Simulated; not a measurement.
Reactions of BGaH6Si (`[BH2][GaH][SiH3]`).

Program: an electronic-structure code. Geometries: PBE0-D4/def2-TZVP. ΔE: electronic, gas phase. CCSD(T)/CBS adds triple-zeta CCSD(T) − MP2 to the extrapolated MP2 energy (def2 sets, frozen cores). Functionals use def2-TZVPP. For As, Br, Ga, Ge, Se outer-core shells are correlated without core-valence functions, which leaves a few kJ/mol of doubt a bond. Scalar relativity is left out up to krypton. Each species was taken in one conformer, which may not be the lowest. Close contacts that the SMILES don't draw, and that count in the energies: O···B 1.66 Å in `BC(C)(C)O`.

| reaction | CCSD(T)/CBS(def2) (kJ/mol) |
| --- | --- |
| `[BH2][GaH][SiH3]` + `[SiH3][SiH2][SeH]` → `B[Se][SiH2][SiH3]` + `[SiH3][GaH2]` | ? |
| `[BH2][GaH][SiH3]` + `N[AsH2]` → `B[AsH]N` + `[SiH3][GaH2]` | -25 |
| `[BH2][GaH][SiH3]` + `CCNC(C)(C)C` → `BN(CC)C(C)(C)C` + `[SiH3][GaH2]` | -159 |
| `[BH2][GaH][SiH3]` + `BC(C)(C)O` → `BC(B)(C)O` + `[CH3][GaH][SiH3]` | -19 |
| `[BH2][GaH][SiH3]` + `C=CCN` → `BNCC=C` + `[SiH3][GaH2]` | -168 |
| `[BH2][GaH][SiH3]` + `N[SiH](O)S` → `N[SiH](O)S[SiH3]` + `[BH2][GaH2]` | -40 |
| `[BH2][GaH][SiH3]` + `[CH3][GeH2][O]C=O` → `[BH2][GaH][GeH2][CH3]` + `O=CO[SiH3]` | -52 |
| `[BH2][GaH][SiH3]` + `C[SiH2]C(O)F` → `[F][GaH][SiH3]` + `BC(O)[SiH2]C` | -182 |
| `[BH2][GaH][SiH3]` + `[OH][Ga]([Br])[Br]` → `[SiH3][O][Ga]([Br])[Br]` + `[BH2][GaH2]` | ? |
| `[BH2][GaH][SiH3]` + `[NH2][GaH2]` → `B[NH][GaH2]` + `[SiH3][GaH2]` | ? |

Problem. Fill in the missing values. (An estimate is asked.)

Solution. The calculation gave: `[BH2][GaH][SiH3]` + `[SiH3][SiH2][SeH]` → `B[Se][SiH2][SiH3]` + `[SiH3][GaH2]`: -96.3 kJ/mol; `[BH2][GaH][SiH3]` + `[OH][Ga]([Br])[Br]` → `[SiH3][O][Ga]([Br])[Br]` + `[BH2][GaH2]`: -74.6 kJ/mol; `[BH2][GaH][SiH3]` + `[NH2][GaH2]` → `B[NH][GaH2]` + `[SiH3][GaH2]`: -137.3 kJ/mol.

Largest T1 diagnostic: 0.016, for `O=CO[SiH3]`.

Wall-clock times of runs on species here (5 to 24 atoms): PBE0-D4/def2-TZVPP single point (26 runs), 0.45 to 12 s each on 2 to 4 threads, plus one NVIDIA H100 GPU for 2 of the runs; PBE0-D4/def2-TZVP vibrational analysis (22 runs), 11 s to 3.5 min each on 2 to 4 threads, plus one NVIDIA H100 GPU for 2 of the runs. They ran on various AMD EPYC, Arm Neoverse and Intel Xeon processors (where recorded). Some hosts and some GPUs were shared, and the program was a development build.
